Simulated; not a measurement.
Results of a calculation; reference values are marked as such.
Q: Valence configurations of Bh2+ (all share [Rn]). Code: a radial shooting solver on a logarithmic mesh with Libxc functionals. Model: scalar-relativistic Kohn-Sham, PBE, spin-polarised, spherical densities, finite nucleus; open shells are filled with parallel spins first (spin-orbit coupling, left out, can overturn this in heavy ions); Fermi nuclear charge, rms radius 5.97 fm (estimated from 0.836 A^(1/3) + 0.57 fm). Order these by energy: 5f14 6d5; 5f12 6d4 7s1 7p2; 5f14 6d4 7p1; 5f14 6d4 7s1; 5f13 6d4 7s1 7p1; 5f14 6d2 7s1 7p2; 5f12 6d4 7p3; 5f14 6d3 7s1 7p1; 5f14 6d4.5 7s0.5; 5f13 6d3 7s1 7p2.

A: From the lowest, in eV above it: 5f14 6d4 7s1 0.000; 5f14 6d4.5 7s0.5 0.590; 5f14 6d5 1.258; 5f14 6d3 7s1 7p1 9.162; 5f14 6d4 7p1 9.750; 5f14 6d2 7s1 7p2 19.516; 5f13 6d4 7s1 7p1 44.203; 5f13 6d3 7s1 7p2 55.996; 5f12 6d4 7s1 7p2 96.321; 5f12 6d4 7p3 108.06. NIST lists [Rn] 5f14 6d4 7s1 as the ground configuration; this level of theory agrees among the configurations tried. The energies are those of spherical high-spin densities, not of single terms.

Timing: 10 timed runs behind this needed 0.36 to 0.4 s of wall time each (median 0.38 s), on one thread (processor not recorded).
